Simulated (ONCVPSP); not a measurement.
LDA (Perdew-Wang 92) ONCV dataset for nobelium, fully relativistic all-electron reference.

Input for ONCVPSP 4.0.1:

```
# ATOM AND REFERENCE CONFIGURATION
# atsym  z   nc   nv     iexc    psfile
  No 102.00   14    4  -001012      upf
#
#   n    l    f
    1    0    2.00
    2    0    2.00
    2    1    6.00
    3    0    2.00
    3    1    6.00
    3    2   10.00
    4    0    2.00
    4    1    6.00
    4    2   10.00
    4    3   14.00
    5    0    2.00
    5    1    6.00
    5    2   10.00
    5    3   13.00
    6    0    2.00
    6    1    6.00
    6    2    1.00
    7    0    1.00
#
# PSEUDOPOTENTIAL AND OPTIMIZATION
# lmax
    2
#
#   l,   rc,      ep,       ncon, nbas, qcut
    0    1.85    0.00    4    7    5.70
    1    2.20    0.00    4    7    7.20
    2    3.05    0.00    4    8    5.70
#
# LOCAL POTENTIAL
# lloc, lpopt,  rc(5),   dvloc0
    4    5    1.40    3.00
#
# VANDERBILT-KLEINMAN-BYLANDER PROJECTORs
# l, nproj, debl
    0    3    2.90
    1    2    0.50
    2    2    3.30
#
# MODEL CORE CHARGE
# icmod, fcfact, rcfact
    3    4.00    1.50
#
# LOG DERIVATIVE ANALYSIS
# epsh1, epsh2, depsh
   -4.00    5.00    0.02
#
# OUTPUT GRID
# rlmax, drl
    6.00    0.01
#
# TEST CONFIGURATIONS
# ncnf
    4
# nvcnf
#   n    l    f
    4
    6    0    2.00
    6    1    6.00
    6    2    1.00
    7    0    2.00
#
    4
    6    0    2.00
    6    1    6.00
    6    2    1.00
    7    0    0.00
#
    4
    6    0    2.00
    6    1    6.00
    6    2    0.00
    7    0    0.00
#
    4
    6    0    2.00
    6    1    6.00
    6    2    0.00
    7    0    2.00
#
```

Command:

```bash
oncvpspr.x < No.dat > No.out
```

Output (shortened: citation, most of the input echo, consistency checks and plot data are left out):

```
ONCVPSP  (Optimized Norm-Conservinng Vanderbilt PSeudopotential)
relativistic version 4.0.1

#   n    l    f        energy (Ha)
    1    0    2.00    -5.5088589D+03
    2    0    2.00    -1.0719738D+03
    2    1    6.00    -7.9782234D+02    -1.0364333D+03
    3    0    2.00    -2.7931729D+02
    3    1    6.00    -2.0683021D+02    -2.6328805D+02
    3    2   10.00    -1.7209967D+02    -1.8275195D+02
    4    0    2.00    -7.5442881D+01
    4    1    6.00    -5.2566907D+01    -6.8039999D+01
    4    2   10.00    -3.8512443D+01    -4.1219094D+01
    4    3   14.00    -2.2782603D+01    -2.3543643D+01
    5    0    2.00    -1.7806559D+01
    5    1    6.00    -1.0616521D+01    -1.4721895D+01
    5    2   10.00    -5.5900172D+00    -6.1917606D+00
    5    3   13.00    -6.1325113D-01    -7.0338931D-01
    6    0    2.00    -2.7687070D+00
    6    1    6.00    -1.1954934D+00    -1.8364695D+00
    6    2    1.00    -2.7360421D-01    -3.0381990D-01
    7    0    1.00    -4.0843843D-01

Reference configufation results
  iterations    36
  all-electron total energy (Ha)   -3.67935682D+04

Begin loop to  construct optimized pseudo wave functions
and semi-local pseudopoentials for all angular momenta

   Wellstate for l =  0  n =  9 kap= -1
     eigenvalue =   2.4916
     asymptotic potential =   2.9916
     half-point radius =  3.7658

Calculating optimized projector #   1

 for l=   0

    Fraction of norm inside rc  0.942366
    Optimizing pswf for qcut=   5.69 a_B^-1,  ecut=  16.20 Ha
    Residual kinetic energy error=  1.63D-04 Ha

    Energy error per electron        Cutoff
         Ha          eV             Ha
         0.01000     0.27211       10.73
         0.00100     0.02721       13.91
         0.00010     0.00272       20.22
         0.00001     0.00027       38.26

Calculating optimized projector #   2

 for l=   0

    Fraction of norm inside rc  0.067122
    Optimizing pswf for qcut=   5.69 a_B^-1,  ecut=  16.20 Ha
    Residual kinetic energy error=  1.46D-04 Ha

    Energy error per electron        Cutoff
         Ha          eV             Ha
         0.01000     0.27211        9.09
         0.00100     0.02721       13.45
         0.00010     0.00272       17.39
         0.00001     0.00027       41.34

Calculating optimized projector #   3

 for l=   0

    Fraction of norm inside rc  0.085897
    Optimizing pswf for qcut=   5.69 a_B^-1,  ecut=  16.20 Ha
    Residual kinetic energy error=  1.14D-03 Ha

    Energy error per electron        Cutoff
         Ha          eV             Ha
         0.01000     0.27211       12.32
         0.00100     0.02721       16.52
         0.00010     0.00272       29.16
         0.00001     0.00027       50.97

WARNING wellstate: negative energy specified for n= 7 l=  1
WARNING scattering state with energy  0.25000000
WARNING will be used for the first projector

   Wellstate for l =  1  n =  8 kap= -2
     eigenvalue =   0.2500
     asymptotic potential =   0.7500
     half-point radius =  7.5419

Calculating optimized projector #   1

 for l=   1

    Fraction of norm inside rc  0.862179
    Optimizing pswf for qcut=   7.20 a_B^-1,  ecut=  25.90 Ha
    Residual kinetic energy error=  8.17D-08 Ha

    Energy error per electron        Cutoff
         Ha          eV             Ha
         0.01000     0.27211        8.82
         0.00100     0.02721       14.36
         0.00010     0.00272       17.90
         0.00001     0.00027       20.57

Calculating optimized projector #   2

 for l=   1

    Fraction of norm inside rc  0.051264
    Optimizing pswf for qcut=   7.20 a_B^-1,  ecut=  25.90 Ha
    Residual kinetic energy error=  4.60D-08 Ha

    Energy error per electron        Cutoff
         Ha          eV             Ha
         0.01000     0.27211        4.22
         0.00100     0.02721       12.76
         0.00010     0.00272       17.11
         0.00001     0.00027       20.42

   Wellstate for l =  1  n =  8 kap=  1
     eigenvalue =  -1.3365

Calculating optimized projector #   1

 for l=   1

    Fraction of norm inside rc  0.958085
    Optimizing pswf for qcut=   7.20 a_B^-1,  ecut=  25.90 Ha
    Residual kinetic energy error=  5.04D-08 Ha

    Energy error per electron        Cutoff
         Ha          eV             Ha
         0.01000     0.27211        7.51
         0.00100     0.02721        9.43
         0.00010     0.00272       11.99
         0.00001     0.00027       18.38

Calculating optimized projector #   2

 for l=   1

    Fraction of norm inside rc  0.067171
    Optimizing pswf for qcut=   7.20 a_B^-1,  ecut=  25.90 Ha
    Residual kinetic energy error=  9.86D-08 Ha

    Energy error per electron        Cutoff
         Ha          eV             Ha
         0.01000     0.27211        5.75
         0.00100     0.02721        7.98
         0.00010     0.00272       15.87
         0.00001     0.00027       20.26

   Wellstate for l =  2  n = 10 kap= -3
     eigenvalue =   3.0264
     asymptotic potential =   3.5264
     half-point radius =  5.5816

Calculating optimized projector #   1

 for l=   2

    Fraction of norm inside rc  0.651704
    Optimizing pswf for qcut=   5.70 a_B^-1,  ecut=  16.24 Ha
    Residual kinetic energy error=  1.79D-09 Ha

    Energy error per electron        Cutoff
         Ha          eV             Ha
         0.01000     0.27211        5.04
         0.00100     0.02721        7.27
         0.00010     0.00272        9.26
         0.00001     0.00027       11.05

Calculating optimized projector #   2

 for l=   2

    Fraction of norm inside rc  0.138396
    Optimizing pswf for qcut=   5.70 a_B^-1,  ecut=  16.24 Ha
    Residual kinetic energy error=  4.33D-07 Ha

    Energy error per electron        Cutoff
         Ha          eV             Ha
         0.01000     0.27211        6.97
         0.00100     0.02721        9.01
         0.00010     0.00272       10.93
         0.00001     0.00027       12.67

   Wellstate for l =  2  n = 10 kap=  2
     eigenvalue =   2.9962

Calculating optimized projector #   1

 for l=   2

    Fraction of norm inside rc  0.714681
    Optimizing pswf for qcut=   5.70 a_B^-1,  ecut=  16.24 Ha
    Residual kinetic energy error=  2.55D-09 Ha

    Energy error per electron        Cutoff
         Ha          eV             Ha
         0.01000     0.27211        5.72
         0.00100     0.02721        8.02
         0.00010     0.00272       10.07
         0.00001     0.00027       11.74

Calculating optimized projector #   2

 for l=   2

    Fraction of norm inside rc  0.140501
    Optimizing pswf for qcut=   5.70 a_B^-1,  ecut=  16.24 Ha
    Residual kinetic energy error=  2.46D-07 Ha

    Energy error per electron        Cutoff
         Ha          eV             Ha
         0.01000     0.27211        7.60
         0.00100     0.02721        9.92
         0.00010     0.00272       11.13
         0.00001     0.00027       12.27

Construct Vanderbilt / Kleinmman-Bylander projectors

B matrix Hermiticity error, ll=  0  kap= -1
   1   2    3.5347D-04
   1   3    7.6883D-04
   2   3   -1.6367D-04

  Orthonormal projector coefficients  1.5873E+01  4.1133E+00  1.0306E+00

B matrix Hermiticity error, ll=  1  kap= -2
   1   2   -1.2359D-04

  Orthonormal projector coefficients  6.7610E+00  9.8983E-01

B matrix Hermiticity error, ll=  1  kap=  1
   1   2   -2.0799D-04

  Orthonormal projector coefficients  5.2857E+00  8.4771E-01

B matrix Hermiticity error, ll=  2  kap= -3
   1   2   -1.2752D-04

  Orthonormal projector coefficients  3.9140E+00  5.1576E-01

B matrix Hermiticity error, ll=  2  kap=  2
   1   2   -1.4682D-04

  Orthonormal projector coefficients  3.8715E+00  5.4311E-01

 Orthonormal scalar projector coefficients, l =  1
  6.2020E+00  9.9167E-01  1.5983E-02  2.0448E-03

 Orthonormal spin-orbit projector coefficients, l =  1
  1.4934E+00 -4.7581E-01  7.5625E-02 -1.4962E-02

 Orthonormal scalar projector coefficients, l =  2
  3.8910E+00  5.2898E-01  3.6397E-03  3.3512E-05

 Orthonormal spin-orbit projector coefficients, l =  2
 -1.2813E-01  1.1318E-01  2.1367E-02 -3.6009E-04

Model core correction analysis
  based on d2Exc/dn_idn_j

d2excae - all-electron derivatives

   -1.771928D-02   -1.391154D-02   -4.057860D-03   -1.591765D-03
   -1.391154D-02   -1.476486D-02   -7.932557D-03   -4.051004D-03
   -4.057846D-03   -7.932383D-03   -1.583570D-02   -1.775405D-02
   -1.591737D-03   -4.050531D-03   -1.774895D-02   -2.416770D-02

d2excps - pseudofunction derivatives with no core correction

   -4.857466D-02   -3.283592D-02   -8.462452D-03   -4.396045D-03
   -3.283775D-02   -2.989722D-02   -1.383935D-02   -7.032349D-03
   -8.462730D-03   -1.383889D-02   -2.280459D-02   -2.414183D-02
   -4.396527D-03   -7.030934D-03   -2.413003D-02   -3.203223D-02

rms 2nd derivative error    1.180942E-02

rmatch, rhocmatch    1.3669    3.6415

Teter function model core charge with specified parameters

d2excps - pseudofunction derivatives with core correction

   -2.705117D-02   -1.960297D-02   -5.510757D-03   -2.561836D-03
   -1.960309D-02   -1.901105D-02   -9.952141D-03   -5.448792D-03
   -5.510728D-03   -9.951574D-03   -2.006296D-02   -2.275583D-02
   -2.561767D-03   -5.447404D-03   -2.274403D-02   -3.091210D-02

rms 2nd derivative error    4.340148E-03

Pseudoatom total energy  -40.894917

Diagnostic tests using Vanderbilt-Kleinman-Bylander pseudopotentials
  relativistic with J = L +/- 1/2 projectors

   l  kap   rcore       rmatch      e in        delta e    norm test   slope test

   0  -1   1.8545325   1.9108401  -2.7687070   0.0000032   1.0002300   1.0002230
   0  -1   1.8545325   1.9108401  -0.4084384   0.0000042   1.0000464   1.0000388
   0  -1   1.8545325   1.9108401   2.4915616   0.0000604   1.0003710   1.0003710

   1  -2   2.2058495   2.2728239  -1.1954934  -0.0000014   1.0001160   1.0001240
   1   1   2.2058495   2.2728239  -1.8364695   0.0000015   1.0001762   1.0001705
   1  -2   2.2058495   2.2728239   0.2500000   0.0000096   1.0002742   1.0002742
   1   1   2.2058495   2.2728239   0.1884632   0.0000139   1.0002018   1.0002018

   2  -3   3.0652424   3.1583098  -0.2736042  -0.0000005   1.0000185   1.0000275
   2   2   3.0652424   3.1583098  -0.3038199   0.0000004   1.0000244   1.0000212
   2  -3   3.0652424   3.1583098   3.0263958   0.0000071   1.0001216   1.0001216
   2   2   3.0652424   3.1583098   3.0044432   0.0000115   1.0001232   1.0001232

Diagnostic tests using Vanderbilt-Kleinman-Bylander pseudopotentials
  relativistic with scalar and spin-orbit non-local projectors

   l  kap   rcore       rmatch      e in        delta e    norm test   slope test

   0  -1   1.8545325   1.9108401  -2.7687070   0.0000032   1.0002300   1.0002230
   0  -1   1.8545325   1.9108401  -0.4084384   0.0000042   1.0000464   1.0000388
   0  -1   1.8545325   1.9108401   2.4915616   0.0000604   1.0003710   1.0003710

   1  -2   2.2058495   2.2728239  -1.1954934  -0.0004894   1.0001755   0.9997601
   1   1   2.2058495   2.2728239  -1.8364695  -0.0003727   1.0000745   0.9999089
   1  -2   2.2058495   2.2728239   0.2500000  -0.0000621   1.0001533   1.0001533
   1   1   2.2058495   2.2728239   0.1884632  -0.0000705   1.0002814   1.0002814

   2  -3   3.0652424   3.1583098  -0.2736042  -0.0004385   1.0004238   0.9971098
   2   2   3.0652424   3.1583098  -0.3038199  -0.0004941   1.0005760   0.9978361
   2  -3   3.0652424   3.1583098   3.0263958  -0.0002471   1.0003556   1.0003556
   2   2   3.0652424   3.1583098   3.0044432  -0.0003657   1.0003879   1.0003879

Ghost test for J = L + 1/2

 Testing for bound ghosts
   n   l    E NL Schr. Eq   E Basis Diag.   E Cutoff

   1   0       -2.768704       -2.768703     76.92
   2   0       -0.408434       -0.377254     76.92

   2   1       -1.195495       -1.195484     46.21

   3   2       -0.273605       -0.273298     36.68

 Testing for highly-localized positive-energy ghosts
       l    <radius>/rc     E Basis Diag.   E Cutoff

       0        0.271834        9.859252     76.92  WARNING - GHOST(+)

       1        0.945590        6.876782     46.21  WARNING - GHOST(+)

Ghost test for J = L - 1/2

 Testing for bound ghosts
   n   l    E NL Schr. Eq   E Basis Diag.   E Cutoff

   1   0       -2.768704       -2.768703     76.92
   2   0       -0.408434       -0.377254     76.92

   2   1       -1.836468       -1.836458     46.21

   3   2       -0.303819       -0.303656     36.68

 Testing for highly-localized positive-energy ghosts
       l    <radius>/rc     E Basis Diag.   E Cutoff

       0        0.271834        9.859252     76.92  WARNING - GHOST(+)

Test configuration 0

   n   l kap    f        eae           eps        diff
   1   0  -1  2.0000-5508.85892413
   2   0  -1  2.0000-1071.97375370
   2   1  -2  4.0000 -797.82233511
   2   1   1  2.0000-1036.43333442
   3   0  -1  2.0000 -279.31728950
   3   1  -2  4.0000 -206.83020997
   3   1   1  2.0000 -263.28805276
   3   2  -3  6.0000 -172.09967251
   3   2   2  4.0000 -182.75194570
   4   0  -1  2.0000  -75.44288149
   4   1  -2  4.0000  -52.56690700
   4   1   1  2.0000  -68.03999867
   4   2  -3  6.0000  -38.51244332
   4   2   2  4.0000  -41.21909389
   4   3  -4  8.0000  -22.78260322
   4   3   3  6.0000  -23.54364291
   5   0  -1  2.0000  -17.80655895
   5   1  -2  4.0000  -10.61652088
   5   1   1  2.0000  -14.72189468
   5   2  -3  6.0000   -5.59001717
   5   2   2  4.0000   -6.19176056
   5   3  -4  7.4286   -0.61325113
   5   3   3  5.5714   -0.70338931
   6   0  -1  2.0000   -2.76870698   -2.76870376    3.22E-06
   6   1  -2  4.0000   -1.19549339   -1.19549480   -1.40E-06
   6   1   1  2.0000   -1.83646951   -1.83646805    1.46E-06
   6   2  -3  0.6000   -0.27360421   -0.27360473   -5.18E-07
   6   2   2  0.4000   -0.30381990   -0.30381949    4.15E-07
   7   0  -1  1.0000   -0.40843843   -0.40843419    4.25E-06

    Total energies and differences
      AE_ref= -3.67935682E+04  AE_tst= -3.67935682E+04  dif=  0.00E+00
      PS_ref= -4.08949169E+01  PS_tst= -4.08949169E+01  dif=  1.42E-14
      PSP excitation error= -1.42E-14

Test configuration 1

   n   l kap    f        eae           eps        diff
   1   0  -1  2.0000-5508.60342408
   2   0  -1  2.0000-1071.71976685
   2   1  -2  4.0000 -797.56843504
   2   1   1  2.0000-1036.17914940
   3   0  -1  2.0000 -279.06377190
   3   1  -2  4.0000 -206.57670968
   3   1   1  2.0000 -263.03450601
   3   2  -3  6.0000 -171.84621327
   3   2   2  4.0000 -182.49847411
   4   0  -1  2.0000  -75.18930020
   4   1  -2  4.0000  -52.31332077
   4   1   1  2.0000  -67.78641709
   4   2  -3  6.0000  -38.25887696
   4   2   2  4.0000  -40.96552665
   4   3  -4  8.0000  -22.52907544
   4   3   3  6.0000  -23.29011720
   5   0  -1  2.0000  -17.55304032
   5   1  -2  4.0000  -10.36294867
   5   1   1  2.0000  -14.46836651
   5   2  -3  6.0000   -5.33641539
   5   2   2  4.0000   -5.93817213
   5   3  -4  7.4286   -0.35982963
   5   3   3  5.5714   -0.44987385
   6   0  -1  2.0000   -2.51482638   -2.51087888    3.95E-03
   6   1  -2  4.0000   -0.94282288   -0.94085317    1.97E-03
   6   1   1  2.0000   -1.58268351   -1.57949727    3.19E-03
   6   2  -3  0.6000   -0.05021386   -0.05018336    3.05E-05
   6   2   2  0.4000   -0.07380491   -0.07360765    1.97E-04
   7   0  -1  2.0000   -0.19355034   -0.19375484   -2.05E-04

    Total energies and differences
      AE_ref= -3.67935682E+04  AE_tst= -3.67938664E+04  dif= -2.98E-01
      PS_ref= -4.08949169E+01  PS_tst= -4.11932207E+01  dif= -2.98E-01
      PSP excitation error=  1.01E-04

Test configuration 2

   n   l kap    f        eae           eps        diff
   1   0  -1  2.0000-5509.15849024
   2   0  -1  2.0000-1072.27110946
   2   1  -2  4.0000 -798.11955605
   2   1   1  2.0000-1036.73099465
   3   0  -1  2.0000 -279.61367403
   3   1  -2  4.0000 -207.12655628
   3   1   1  2.0000 -263.58449849
   3   2  -3  6.0000 -172.39599126
   3   2   2  4.0000 -183.04829741
   4   0  -1  2.0000  -75.73934793
   4   1  -2  4.0000  -52.86338385
   4   1   1  2.0000  -68.33646676
   4   2  -3  6.0000  -38.80889378
   4   2   2  4.0000  -41.51554636
   4   3  -4  8.0000  -23.07896902
   4   3   3  6.0000  -23.84000508
   5   0  -1  2.0000  -18.10293828
   5   1  -2  4.0000  -10.91303767
   5   1   1  2.0000  -15.01829706
   5   2  -3  6.0000   -5.88665954
   5   2   2  4.0000   -6.48835773
   5   3  -4  7.4286   -0.90942976
   5   3   3  5.5714   -0.99976245
   6   0  -1  2.0000   -3.06585730   -3.07353145   -7.67E-03
   6   1  -2  4.0000   -1.48914812   -1.49338022   -4.23E-03
   6   1   1  2.0000   -2.13306751   -2.13945035   -6.38E-03
   6   2  -3  0.6000   -0.53236228   -0.53297321   -6.11E-04
   6   2   2  0.4000   -0.56891561   -0.56990252   -9.87E-04
   7   0  -1  0.0000   -0.64614136   -0.64614136    0.00E+00

    Total energies and differences
      AE_ref= -3.67935682E+04  AE_tst= -3.67930419E+04  dif=  5.26E-01
      PS_ref= -4.08949169E+01  PS_tst= -4.03688600E+01  dif=  5.26E-01
      PSP excitation error=  1.89E-04

Test configuration 3

   n   l kap    f        eae           eps        diff
   1   0  -1  2.0000-5509.55520833
   2   0  -1  2.0000-1072.66847120
   2   1  -2  4.0000 -798.51688362
   2   1   1  2.0000-1037.12843626
   3   0  -1  2.0000 -280.00842373
   3   1  -2  4.0000 -207.52119109
   3   1   1  2.0000 -263.97941877
   3   2  -3  6.0000 -172.79095492
   3   2   2  4.0000 -183.44340172
   4   0  -1  2.0000  -76.13399895
   4   1  -2  4.0000  -53.25807831
   4   1   1  2.0000  -68.73112932
   4   2  -3  6.0000  -39.20362337
   4   2   2  4.0000  -41.91027885
   4   3  -4  8.0000  -23.47343110
   4   3   3  6.0000  -24.23446035
   5   0  -1  2.0000  -18.49776495
   5   1  -2  4.0000  -11.30848533
   5   1   1  2.0000  -15.41321947
   5   2  -3  6.0000   -6.28296625
   5   2   2  4.0000   -6.88439636
   5   3  -4  7.4286   -1.30455846
   5   3   3  5.5714   -1.39540078
   6   0  -1  2.0000   -3.46402922   -3.49109523   -2.71E-02
   6   1  -2  4.0000   -1.87375871   -1.89201675   -1.83E-02
   6   1   1  2.0000   -2.52815820   -2.55221604   -2.41E-02
   6   2  -3  0.0000   -0.86020508   -0.86020508    0.00E+00
   6   2   2  0.0000   -0.90566860   -0.90566860    0.00E+00
   7   0  -1  0.0000   -0.93065240   -0.93065240    0.00E+00

    Total energies and differences
      AE_ref= -3.67935682E+04  AE_tst= -3.67923324E+04  dif=  1.24E+00
      PS_ref= -4.08949169E+01  PS_tst= -3.96556194E+01  dif=  1.24E+00
      PSP excitation error= -3.54E-03

Test configuration 4

   n   l kap    f        eae           eps        diff
   1   0  -1  2.0000-5508.90005580
   2   0  -1  2.0000-1072.01770701
   2   1  -2  4.0000 -797.86641192
   2   1   1  2.0000-1036.47700537
   3   0  -1  2.0000 -279.36063232
   3   1  -2  4.0000 -206.87352845
   3   1   1  2.0000 -263.33143517
   3   2  -3  6.0000 -172.14322544
   3   2   2  4.0000 -182.79555081
   4   0  -1  2.0000  -75.48619110
   4   1  -2  4.0000  -52.61026538
   4   1   1  2.0000  -68.08331141
   4   2  -3  6.0000  -38.55585685
   4   2   2  4.0000  -41.26249749
   4   3  -4  8.0000  -22.82592097
   4   3   3  6.0000  -23.58695549
   5   0  -1  2.0000  -17.85034121
   5   1  -2  4.0000  -10.66070305
   5   1   1  2.0000  -14.76573630
   5   2  -3  6.0000   -5.63479093
   5   2   2  4.0000   -6.23635248
   5   3  -4  7.4286   -0.65828544
   5   3   3  5.5714   -0.74855283
   6   0  -1  2.0000   -2.81542671   -2.81931860   -3.89E-03
   6   1  -2  4.0000   -1.23735717   -1.24120238   -3.85E-03
   6   1   1  2.0000   -1.88204699   -1.88611831   -4.07E-03
   6   2  -3  0.0000   -0.29883396   -0.29883396    0.00E+00
   6   2   2  0.0000   -0.33138094   -0.33138094    0.00E+00
   7   0  -1  2.0000   -0.42715885   -0.42806258   -9.04E-04

    Total energies and differences
      AE_ref= -3.67935682E+04  AE_tst= -3.67936873E+04  dif= -1.19E-01
      PS_ref= -4.08949169E+01  PS_tst= -4.10135882E+01  dif= -1.19E-01
      PSP excitation error= -5.01E-04
```

The run took about 6.5 s on one core of a shared server CPU.
